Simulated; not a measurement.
Cost and result up the ladder for trans-Ni(H2O)2(tfac)2 (C10H12F6NiO6) (35 atoms). Total charge 0; triplet. Geometry: PBE-D4/def2-SVP.

```xyz
35

C    -2.673    0.655    1.029
C    -3.834    1.623    1.127
C    -2.878   -0.689    1.447
C    -1.877   -1.672    1.449
C    -2.286   -3.060    1.999
C     2.676   -0.654   -1.023
C     3.835   -1.623   -1.130
C     2.878    0.688   -1.448
C     1.877    1.671   -1.449
C     2.283    3.058   -2.005
F    -3.281   -3.596    1.251
F    -2.749   -2.958    3.271
F    -1.256   -3.917    2.000
F     2.759    2.949   -3.272
F     3.268    3.604   -1.252
F     1.249    3.909   -2.022
Ni    0.002    0.001    0.006
O     0.910    0.639    1.822
O    -0.908   -0.636   -1.810
O    -1.578    1.118    0.571
O    -0.668   -1.577    1.067
O     1.583   -1.115   -0.558
O     0.670    1.578   -1.058
H     0.706   -0.162    2.348
H     0.216    1.278    2.087
H    -0.216   -1.277   -2.077
H    -0.704    0.165   -2.336
H    -4.616    1.349    0.388
H    -3.485    2.650    0.912
H    -4.309    1.585    2.128
H    -3.873   -0.969    1.819
H     3.502   -2.638   -0.849
H     4.655   -1.310   -0.450
H     4.254   -1.635   -2.156
H     3.871    0.966   -1.828
```

The program on 2 threads of AMD EPYC 7R13 on a shared host and a share (18 GiB) of an NVIDIA H100 80GB HBM3. Times are rough, and most runs start from the orbitals of an earlier one. PBE0-D4/def2-TZVP serves as the yardstick here, not as an exact answer. Differences are given only for rows in sets of like size (and for xTB, whose basis is part of the method), since another set adds its own error. Binding counts from free atoms at the same level (C triplet, F doublet, Ni triplet, O triplet, H doublet; other spins of the atoms weren't run), without zero-point energy or a counterpoise term.

LC-ωPBE has ω = 0.4 bohr⁻¹. Correlated methods freeze 27 core orbitals; core or outer-core shells of Ni are correlated, in sets that lack core-valence functions. The rows differ in basis, and correlated rows in double-zeta sets carry the largest basis error. Single mean-field runs in def2-TZVP are fitted with def2-universal-jkfit. No other spin state of charge 0 was run. Another isomer (triplet) lies 0.15 eV lower at PBE0-D4/def2-TZVP; other spin states weren't run for this one.

Correlated methods converge slowly with the basis, most of all in double-zeta sets.

```json
{"level": "PBE-D4/def2-SVP", "functions": "399", "wall time": "6 s"}
{"level": "MP2/def2-SVP", "functions": "399", "wall time": "7.5 s"}
{"level": "PBE0-D4/def2-SVP", "functions": "399", "wall time": "8.5 s"}
{"level": "PBE0-D4/def2-TZVP", "functions": "799", "wall time": "8.5 s"}
{"level": "r2SCAN-D4/def2-TZVP", "functions": "799", "wall time": "9 s"}
{"level": "PBE-D4/def2-TZVP (with forces)", "functions": "799", "wall time": "9.5 s"}
{"level": "LC-ωPBE/def2-TZVP", "functions": "799", "wall time": "11 s"}
```

**Question.** Estimate what each level gives for the binding energy per atom (eV).

**Answer.** 
```csv
level,binding energy per atom (eV),difference from PBE0-D4/def2-TZVP (eV)
PBE-D4/def2-SVP,4.80,–
MP2/def2-SVP,4.45,–
PBE0-D4/def2-SVP,4.62,–
PBE0-D4/def2-TZVP,4.51,0.00
r2SCAN-D4/def2-TZVP,4.54,0.03
PBE-D4/def2-TZVP (with forces),4.67,0.16
LC-ωPBE/def2-TZVP,4.48,-0.03
```
